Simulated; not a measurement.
`O=C=[N][SnH2][F]` and `O=C=[N][SnH3]` differ in one atom or group.

PBE0-D4/def2-TZVP geometries, multiplicity 1. Each molecule was computed in one conformer, which needn't be the lowest.

Elements past krypton have def2 core potentials.

| property | `O=C=[N][SnH2][F]` |
| --- | --- |
| LUMO energy (B3LYP/def2-TZVPP) / eV | -1.40 |
| HOMO–LUMO gap (B3LYP/def2-TZVPP) / eV | 6.99 |
| HOMO–LUMO gap (PBE/def2-TZVPP) / eV | 5.23 |
| LUMO energy (PBE/def2-TZVPP) / eV | -2.00 |
| HOMO–LUMO gap (PBE0/def2-TZVPP) / eV | 7.56 |
| LUMO energy (ωB97M-V/def2-TZVPP) / eV | 0.61 |

Task: What does the change do to each property? (Best estimate.)

Result: Computed: 
| property | `O=C=[N][SnH3]` | shift |
| --- | --- | --- |
| LUMO energy (B3LYP/def2-TZVPP) / eV | -0.95 | 0.45 |
| HOMO–LUMO gap (B3LYP/def2-TZVPP) / eV | 7.02 | 0.03 |
| HOMO–LUMO gap (PBE/def2-TZVPP) / eV | 5.35 | 0.12 |
| LUMO energy (PBE/def2-TZVPP) / eV | -1.48 | 0.52 |
| HOMO–LUMO gap (PBE0/def2-TZVPP) / eV | 7.51 | -0.05 |
| LUMO energy (ωB97M-V/def2-TZVPP) / eV | 0.78 | 0.17 |

With PBE0 the HOMO rises by 0.43 eV and the LUMO rises by 0.37 eV, so the gap narrows by about 0.06 eV. PBE moves the HOMO by 0.40 eV and ωB97M-V by 0.43 eV.

B3LYP here is the variant with VWN-RPA as its local correlation; programs differ in this.

Positive LUMOs are unbound, so they and the gaps depend on the basis.

Wall times of runs on species here (7 atoms): PBE0-D4/def2-TZVPP single point (2 runs), 1.3 to 1.4 s each; B97M-V/def2-TZVPP single point (2 runs), 2.9 to 3.9 s each; PBE0-D4/def2-TZVP relaxation (2 runs), 15 to 58 s each; PBE0-D4/def2-TZVP vibrational analysis (2 runs), 49 to 58 s each. They ran on 4 threads of Arm Neoverse V2 (where recorded). Some hosts were shared, and the program was a development build.
